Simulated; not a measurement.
Results of a calculation; reference values are marked as such.
The californium ion Cf40+, 58 electrons, occupied as [Kr] 4d10 4f12.

Level of theory: scalar-relativistic Kohn-Sham, exchange-only LDA, spin-polarised, spherical densities, point nucleus; open shells are filled with parallel spins first (spin-orbit coupling, left out, can overturn this in heavy ions) (a radial shooting solver on a logarithmic mesh with Libxc functionals).

Energy parts (hartree):
part                   energy
total             -32056.5428
kinetic            39089.9546
electron-nucleus  -79174.5215
Hartree             8475.8075
exchange            -447.7834

Orbitals (lengths in bohr, moments of r in powers of bohr):
| orbital | occ. | eigenvalue (hartree) | <r^2> | <1/r> |
|---|---|---|---|---|
| 1s down | 1 | -5042.514 | 0.0002171 | 138.9 |
| 1s up | 1 | -5042.514 | 0.0002171 | 138.9 |
| 2s up | 1 | -1009.572 | 0.003217 | 32.74 |
| 2s down | 1 | -1009.565 | 0.003216 | 32.74 |
| 2p up | 3 | -827.6270 | 0.002990 | 26.21 |
| 2p down | 3 | -827.6205 | 0.002990 | 26.21 |
| 3s up | 1 | -298.5401 | 0.02056 | 12.00 |
| 3s down | 1 | -298.4300 | 0.02056 | 12.01 |
| 3p up | 3 | -248.7433 | 0.02265 | 10.19 |
| 3p down | 3 | -248.6248 | 0.02264 | 10.20 |
| 3d up | 5 | -210.2186 | 0.01892 | 9.385 |
| 3d down | 5 | -210.1236 | 0.01890 | 9.388 |
| 4s up | 1 | -114.7699 | 0.09073 | 5.357 |
| 4s down | 1 | -114.6108 | 0.09078 | 5.355 |
| 4p up | 3 | -98.12365 | 0.1062 | 4.652 |
| 4p down | 3 | -97.97648 | 0.1063 | 4.650 |
| 4d up | 5 | -83.22818 | 0.1116 | 4.242 |
| 4d down | 5 | -83.08352 | 0.1118 | 4.239 |
| 4f up | 7 | -68.40766 | 0.1001 | 3.943 |
| 4f down | 5 | -68.24227 | 0.1003 | 3.941 |

The highest occupied level is 4f down at -1857.0 eV. Spin moment in Bohr magnetons: 2. Summed over all electrons, <r^2> = 3.529 bohr^2, which gives a Langevin (diamagnetic) susceptibility term of -2.8 x 10^-6 cm^3/mol. The density falls to 0.001 e/bohr^3 at r = 0.97 bohr. For comparison, the ionisation energy in NIST's Atomic Spectra Database is 1790 eV (theoretical). In exact Kohn-Sham theory the highest level is minus the ionisation energy, but local and semilocal functionals leave it too shallow, through self-interaction and a potential that decays too fast; potentials with the right tail come closer.

Run time: the calculation behind this needed 0.24 s of wall time on one thread (processor not recorded).
